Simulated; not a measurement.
All-electron atom: the mendelevium ion Md91+ in [Ne]. All-electron calculation, scalar-relativistic Kohn-Sham, r2SCAN, spin-polarised, spherical densities, finite nucleus; meta-GGA in the generalised Kohn-Sham scheme; Fermi nuclear charge, rms radius 5.89 fm (estimated from 0.836 A^(1/3) + 0.57 fm). Program: a radial shooting solver on a logarithmic mesh with Libxc functionals.

Radial electron density D(r) = 4 pi r^2 rho(r):

| r (bohr) | D(r) (e/bohr) |
|---|---|
| 0.001287 | 46.99 |
| 0.001585 | 58.67 |
| 0.001952 | 72.17 |
| 0.002422 | 87.82 |
| 0.002982 | 103.7 |
| 0.003701 | 119.9 |
| 0.004557 | 133.4 |
| 0.00561 | 142.8 |
| 0.006963 | 146.3 |
| 0.008573 | 142.6 |
| 0.01064 | 132.9 |
| 0.0131 | 121.8 |
| 0.01613 | 115.3 |
| 0.02002 | 119.8 |
| 0.02465 | 135.9 |
| 0.03035 | 155.7 |
| 0.03766 | 164.8 |
| 0.04637 | 149.3 |
| 0.05755 | 108.7 |
| 0.07085 | 61.97 |
| 0.08724 | 25.98 |
| 0.1083 | 7.089 |
| 0.1333 | 1.275 |
| 0.1641 | 0.1313 |
| 0.2037 | 0.006001 |
| 0.2508 | 0.0001305 |

D(r) has 2 maxima, at r = 0.00691, 0.0371 bohr, and minima at 0.0167 bohr, inside which lie 1.94 electrons.

Timing: the calculation behind this needed 0.11 s of wall time on one thread (processor not recorded).
